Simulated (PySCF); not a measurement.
Results of a calculation; reference values are marked as such.
## CH4FGe

CH4FGe is a small molecule (built as: C site whose three back bonds go to GeH3, F, H), neutral, doublet. The structure, one conformer, was relaxed in the gas phase by PBE0-D3(BJ)/def2-SVP. No frequency run checks that it is a minimum.

SMILES: F[CH][GeH3]

```xyz
7

C    -1.085   -0.308   -0.066
Ge    0.787    0.146    0.017
F    -1.978    0.561    0.410
H    -1.542   -1.210   -0.491
H     1.569   -1.056   -0.536
H     1.201    0.431    1.473
H     1.079    1.402   -0.827
```
Atom numbers follow the order of the file, from 1.

EPR values by unrestricted B3LYP, IGLO-III on C F, def2-TZVP-core on Ge, pcH-1 on H (-core: s and p functions uncontracted, three tight s functions added).

(1) Predict g and the largest hyperfine couplings. Where does the spin sit?

(2) How do the isotropic couplings move with BHandHLYP?

## Answers

(1) g = 2.0016, 2.0025, 2.0049. The spin sits on C1 (99 %, bonded to 1 F + 1 Ge + 1 H) by Mulliken populations.
```json
{"atom": "F3", "isotope": "19F", "isotropic (MHz)": "144.2", "dipolar, principal values (MHz)": "-264.1, -233.8, 497.9"}
{"atom": "C1", "isotope": "13C", "isotropic (MHz)": "97.9", "dipolar, principal values (MHz)": "-81.0, -76.9, 157.8"}
{"atom": "H4", "isotope": "1H", "isotropic (MHz)": "-63.3", "dipolar, principal values (MHz)": "-37.0, -0.9, 37.9"}
{"atom": "H7", "isotope": "1H", "isotropic (MHz)": "65.9", "dipolar, principal values (MHz)": "-2.8, -2.3, 5.1"}
{"atom": "H6", "isotope": "1H", "isotropic (MHz)": "55.7", "dipolar, principal values (MHz)": "-2.9, -2.3, 5.2"}
{"atom": "Ge2", "isotope": "73Ge", "isotropic (MHz)": "21.2", "dipolar, principal values (MHz)": "-1.3, -0.9, 2.2"}
```

(2) F3 144.2 to 212.7 MHz, C1 97.9 to 133.2 MHz, H4 -63.3 to -76.7 MHz, H7 65.9 to 62.0 MHz.

Hyperfine couplings lack scalar relativity, which matters from Cu on.

Of two timed runs behind this (inputs of 7 atoms), the shorter took 36 s of wall time and the longer 42 s, on one thread of Arm Neoverse V2. The hosts were shared with other jobs.
